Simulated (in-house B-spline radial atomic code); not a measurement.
Configurations of neutral einsteinium, with energies counted from [Rn] (5f5/2)6 (5f7/2)5 7s2. Level of theory: Dirac-Hartree-Fock, average of each configuration as written, Fermi nucleus of rms radius 5.85048 fm; calculated with a B-spline radial code for spherical atoms. Energies include first-order Breit, QED and recoil terms.

Occupations are held fixed; configurations that lie above the ionisation limit could autoionise.

```csv
configuration,E - E(ref) (eV),highest orbital,its <r> (bohr)
[Rn] (5f5/2)3 (5f7/2)8 7s2,4.5457,7s1/2,4.185
[Rn] (5f5/2)4 (5f7/2)7 (6g9/2)1 7s1,8.5266,6g9/2,44
[Xe] 4f14 5d10 (5f5/2)6 (5f7/2)5 6s2 (6p1/2)2 (6p3/2)3 7s2 (8d3/2)1,24.645,8d3/2,24.37
[Xe] 4f14 5d10 (5f5/2)3 (5f7/2)8 6s2 (6p1/2)1 (6p3/2)4 7s2 8s1,41.765,8s1/2,10.04
[Xe] 4f14 (5d3/2)3 (5d5/2)6 (5f5/2)5 (5f7/2)6 6s2 6p6 7s2 10s1,153.68,10s1/2,31.55
```

Task: Order these further configurations by energy, lowest first.
A. [Xe] 4f14 (5d3/2)3 (5d5/2)6 (5f5/2)6 (5f7/2)5 6s2 6p6 7s2 8s1
B. [Rn] (5f5/2)4 (5f7/2)7 7s1 (9d5/2)1
C. [Rn] (5f5/2)5 (5f7/2)7 7s1
D. [Rn] (5f5/2)4 (5f7/2)7 7s1 (11d3/2)1
E. [Rn] (5f5/2)4 (5f7/2)6 (6g7/2)1 7s2

Result: C (6.6535 eV), B (8.4464 eV), D (8.659 eV), E (10.083 eV), A (151.36 eV).

Run times: 11 timed runs behind this took 2.1 to 10 s of wall time each (median 6.6 s), on one thread (processor not recorded).
